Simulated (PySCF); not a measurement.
# Core-level binding energies of `CCC=[Se]`

C3H6Se.
Numbering: `[CH3:1][CH2:2][CH:3]=[Se:4]`

Method: PySCF 2.14.0, delta-SCF UKS SCAN, pcX-2 on the ionised atom, pcseg-1 elsewhere, spin-free X2C. Binding energies are ΔSCF values: E(core-ionised, relaxed orbitals) − E(ground state) at a fixed geometry, referred to the vacuum level.

**Question.** Give the core binding energies atom by atom.

**Answer.** 
```
atom(s)    bonded to  level  binding energy (eV)  above the level's lowest (eV)  count
     C1    C and 3 H   C 1s               291.01                           0.00      1
     C2  2 C and 2 H   C 1s               291.17                          +0.16      1
```

The 2 C 1s values lie within 0.16 eV of each other; Gaussian lines of 0.5 eV full width would blend them into one maximum.

**Question.** Which photon energy gives electrons from C 1s of C1 a kinetic energy of 20 eV, and what is their de Broglie wavelength?

**Answer.** hν = 291.01 + 20 = 311.01 eV, recoil neglected; λ = 12.264 Å/√(E/eV) = 2.74 Å.

**Question.** What is the longest wavelength that can ionise C 1s of C1 vertically?

**Answer.** λ = hc/E = 12398.42 eV Å / 291.01 eV = 42.605 Å.

The list is incomplete; no value stands for C 1s of C3 (hole states with ⟨S²⟩ of 1 or more are left out). No level of selenium is listed. One conformer (not necessarily the lowest) at the PBE0-D3(BJ)/def2-SVP geometry, without solvent, vibrations or thermal averaging.

Hardware: one thread, x86-64 server, on a shared host. Cost: 47 s.

Shape of the structure used: `[CH3:1][CH2:2][CH:3]=[Se:4]`: C1–C2–C3–Se4 -125°.
